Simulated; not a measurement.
The numbers below are computed, except where a source is named.
Task: The mean radii <r> (bohr) of the occupied orbitals of an atom or ion are listed with their occupations. Level of theory: scalar-relativistic Kohn-Sham, LB94 model potential, spin-polarised, spherical densities, finite nucleus; Fermi nuclear charge, rms radius of each element as measured or else 0.836 A^(1/3) + 0.57 fm (a radial shooting solver on a logarithmic mesh with Libxc functionals).

| orbital | occ. | <r> |
|---|---|---|
| 1s down | 1 | 0.01361 |
| 1s up | 1 | 0.01362 |
| 2s up | 1 | 0.05615 |
| 2s down | 1 | 0.05618 |
| 2p up | 3 | 0.05189 |
| 2p down | 1 | 0.05192 |

Name the element and its charge. Open shells, if any, are filled with parallel spins first.

Result: Z = 92, uranium, charge +84: U84+ in [He] 2s2 2p4. The 1s radius gives Z: for a bare nucleus <r> = (2 gamma + 1)/(2Z) with gamma = sqrt(1 - (Z/c)^2), 0.01349 bohr for Z = 92, and screening makes it slightly larger (0.01361 here). The occupations add up to 8, and the charge is Z minus that.

Run time: the run behind this took 0.08 s of wall time on one thread (processor not recorded).
